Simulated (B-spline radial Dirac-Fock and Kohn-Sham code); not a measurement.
Magnetic form factor of the 6d shell of Sg

System: neutral seaborgium in the configuration [Rn] 5f14 6d6 (not the ground configuration).

Calculated with a radial finite-basis atomic code, using configuration-average Dirac-Fock orbitals. ⟨j_K⟩ is the integral of the 6d radial density with the spherical Bessel function j_K(4πsr), s = sin θ/λ.

```
s (Å⁻¹)     ⟨j0⟩     ⟨j2⟩     ⟨j4⟩
      0   1.0000   0.0000   0.0000
   0.03   0.9508   0.0194   0.0002
   0.04   0.9147   0.0333   0.0006
   0.05   0.8709   0.0497   0.0014
   0.07   0.7663   0.0867   0.0047
   0.09   0.6500   0.1240   0.0108
   0.11   0.5329   0.1566   0.0196
   0.14   0.3720   0.1911   0.0364
   0.17   0.2398   0.2067   0.0547
   0.22   0.0888   0.1986   0.0812
   0.27   0.0089   0.1656   0.0974
   0.34  -0.0290   0.1080   0.1019
   0.43  -0.0218   0.0468   0.0865
   0.54   0.0018   0.0066   0.0559
   0.68   0.0151  -0.0056   0.0226
   0.85   0.0108   0.0008   0.0024
   1.07   0.0009   0.0074  -0.0013
   1.35  -0.0015   0.0051   0.0033
```

Radial moments of the shell: ⟨r²⟩ = 7.667, ⟨r⁴⟩ = 129.6, ⟨r⁶⟩ = 4349 in powers of bohr.
